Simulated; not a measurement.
A nudged elastic band was laid between two geometries of C3H9NSi (14 atoms, charge 0, multiplicity 1).

All numbers below come from RKS B3LYP-D4/STO-3G.

```yaml
movable_images: 9
climbing_image: yes
spring: 5.0 eV/Å²
optimiser: quadratic models (default)
start_path: IDPP
force_threshold: 0.03 eV/Å
iteration_limit: 43
end_points: relaxed
```

Image 0:

```xyz
14
Properties=species:S:1:pos:R:3
C -0.520 1.745 -0.336
N 0.430 0.588 -0.154
C 0.264 -0.111 1.214
Si 0.508 -1.762 0.344
C 0.105 -0.603 -1.084
H -1.588 1.466 -0.206
H -0.271 2.530 0.400
H -0.388 2.159 -1.351
H 1.002 0.257 1.947
H -0.748 0.019 1.644
H -0.437 -2.819 0.635
H 1.857 -2.281 0.362
H 0.730 -0.586 -1.993
H -0.958 -0.631 -1.393
```

Image 10:

```xyz
14
Properties=species:S:1:pos:R:3
C -0.535 1.768 -0.139
N 0.417 0.614 0.054
C -0.006 -0.324 1.205
Si 0.519 -1.786 0.141
C 0.382 -0.392 -1.117
H -0.502 2.412 0.757
H -0.207 2.360 -1.012
H -1.588 1.451 -0.305
H 0.533 -0.084 2.138
H -1.093 -0.292 1.413
H -0.407 -2.890 0.019
H 1.856 -2.283 0.380
H 1.197 -0.201 -1.836
H -0.578 -0.382 -1.668
```

Which bonds break or form, and what moves?

No bond is made or broken. The dihedral H8–C1–N2–C5 goes from -65 to 56°. The two ends are copies of one structure, up to a mirror image or an exchange of like atoms.

What energy profile does the band end with?

The forces met the threshold. The highest image is number 5 of 0 to 10, 3.3 kcal/mol above the ends, which have the same energy within 2 meV. A vibrational analysis at the climbing image gives one clearly imaginary mode, 234i cm⁻¹: a first-order saddle point. Limits of this set-up: minimal basis.

| image | path coordinate (Å) | energy (kcal/mol) | dihedral H8–C1–N2–C5 (°) |
| --- | --- | --- | --- |
| 0 | 0.00 | 0.0 | -65 |
| 1 | 0.35 | 0.3 | -53 |
| 2 | 0.71 | 1.1 | -41 |
| 3 | 1.06 | 2.2 | -28 |
| 4 | 1.41 | 3.0 | -15 |
| 5 | 1.77 | 3.3 | -3 |
| 6 | 2.12 | 3.0 | 9 |
| 7 | 2.47 | 2.2 | 21 |
| 8 | 2.83 | 1.2 | 33 |
| 9 | 3.18 | 0.3 | 44 |
| 10 | 3.53 | 0.0 | 56 |

What is the geometry of the highest image?


```xyz
14
Properties=species:S:1:pos:R:3:forces:R:3
C -0.521 1.790 -0.212 -0.02 0.03 -0.01
N 0.385 0.596 0.015 0.01 -0.03 0.00
C 0.004 -0.282 1.218 -0.01 0.00 -0.01
Si 0.522 -1.790 0.216 0.00 0.00 0.00
C 0.355 -0.457 -1.104 -0.01 0.00 0.01
H -1.296 1.858 0.575 0.01 0.00 0.00
H 0.067 2.728 -0.193 0.00 0.00 0.00
H -1.028 1.725 -1.192 0.01 0.00 0.01
H 0.565 0.006 2.125 0.00 0.00 0.00
H -1.077 -0.251 1.458 0.00 0.00 0.00
H -0.406 -2.899 0.159 0.00 0.00 0.00
H 1.862 -2.274 0.455 0.00 0.00 0.00
H 1.164 -0.293 -1.838 0.00 0.00 0.00
H -0.607 -0.486 -1.653 0.00 0.00 0.00
```

What are the harmonic wavenumbers there?

234i, 130, 345, 383, 509, 581, 643, 767, 779, 901, 916, 948, 985, 1061, 1110, 1162, 1199, 1221, 1236, 1262, 1338, 1378, 1578, 1663, 1664, 1678, 1686, 2649, 2698, 3259, 3273, 3278, 3400, 3401, 3417, 3435 cm⁻¹.

Time of the run: 120 s on 1 CPU thread of a shared host.
